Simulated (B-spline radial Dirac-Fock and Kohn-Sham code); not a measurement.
**Photoemission from Cf⁴⁺ at 3580 eV, detector at θ = 54.7°, φ = 180°**

System: Cf⁴⁺, 1s2 2s2 2p6 3s2 3p6 3d10 4s2 4p6 4d10 4f14 5s2 5p6 5d10 5f8 6s2 6p6. Model: Dirac-Hartree-Slater photoionisation with a Latter tail; cross sections with all multipoles, angular parameters from the dipole term and its interference with E2. Program: a radial B-spline solver. Thresholds are orbital energies of the model. For linearly polarised light dσ/dΩ = σ/(4π) [1 + β P₂(cos θ) + (δ + γ cos²θ) sin θ cos φ], with θ from the polarisation vector and φ the angle between the beam and the projection of the electron momentum on the plane normal to the polarisation. The dipole factor is 1 + βP₂ and the non-dipole term is the rest of the bracket. Open shells are filled statistically over j.

Input file task.json (cfg lists n, l and occupation; rrms is the nuclear radius in fm):

```json
{"items": [{
  "Z": 98,
  "q": 4,
  "cfg": [[1, 0, 2], [2, 0, 2], [2, 1, 6], [3, 0, 2], [3, 1, 6], [3, 2, 10], [4, 0, 2], [4, 1, 6], [4, 2, 10], [4, 3, 14], [5, 0, 2], [5, 1, 6], [5, 2, 10], [5, 3, 8], [6, 0, 2], [6, 1, 6]],
  "A": 251,
  "rrms": 5.8435,
  "do": "xps",
  "hv": [55.5, 60, 62.8, 75.7, 76.7, 100, 152.0, 200, 224.0, 359.0, 400, 444.0, 504.0, 544.0, 600, 658.0, 765.0, 972.0, 1030.0, 1253.6, 1540.0, 1700.0, 3580.0, 3750.0, 3830.0, 4000, 4760.0, 5414.7, 13000.0, 13700.0]
}]}
```

Launch: `python xray2_run.py task.json out`

```
subshell  threshold (eV)  σ (kb)     β      γ       δ  dipole factor  non-dipole term  dσ/dΩ (kb/sr)
      4s          1840.9    9.10  1.57   0.94   0.000          1.001           -0.256          0.540
   4p1/2          1662.3    10.7  1.47   0.62  -0.003          1.001           -0.167          0.711
   4p3/2          1324.5    32.9  1.43   0.18  -0.001          1.001           -0.049           2.49
   4d3/2          1038.4    41.3  1.23  -0.07   0.023          1.001            0.000           3.29
   4d5/2           977.3    57.4  1.34  -0.04   0.020          1.001           -0.006           4.54
   4f5/2           598.9    30.8  1.08   0.47   0.131          1.001           -0.234           1.88
   4f7/2           582.0    38.0  1.06   0.50   0.132          1.001           -0.244           2.29
      5s           462.9    2.94  1.64   0.63  -0.004          1.001           -0.167          0.195
   5p1/2           389.1    3.29  1.65   0.30  -0.017          1.001           -0.068          0.244
   5p3/2           302.2    8.78  1.57   0.06  -0.005          1.001           -0.011          0.692
   5d3/2           192.7    8.61  1.36  -0.01   0.026          1.001           -0.019          0.673
   5d5/2           179.5    11.8  1.42   0.04   0.022          1.001           -0.029          0.909
   5f5/2           58.38    2.10  1.12   0.53   0.123          1.001           -0.244          0.126
   5f7/2           56.33    2.56  1.09   0.56   0.124          1.001           -0.253          0.152
      6s           106.9   0.664  1.65   0.56  -0.004          1.001           -0.149         0.0450
   6p1/2           83.58   0.648  1.68   0.25  -0.018          1.001           -0.052         0.0489
   6p3/2           67.68    1.56  1.59   0.04  -0.005          1.001           -0.006          0.124
```

Values without a named source are computed, but for edge energies of neutral atoms, which are taken from tables.
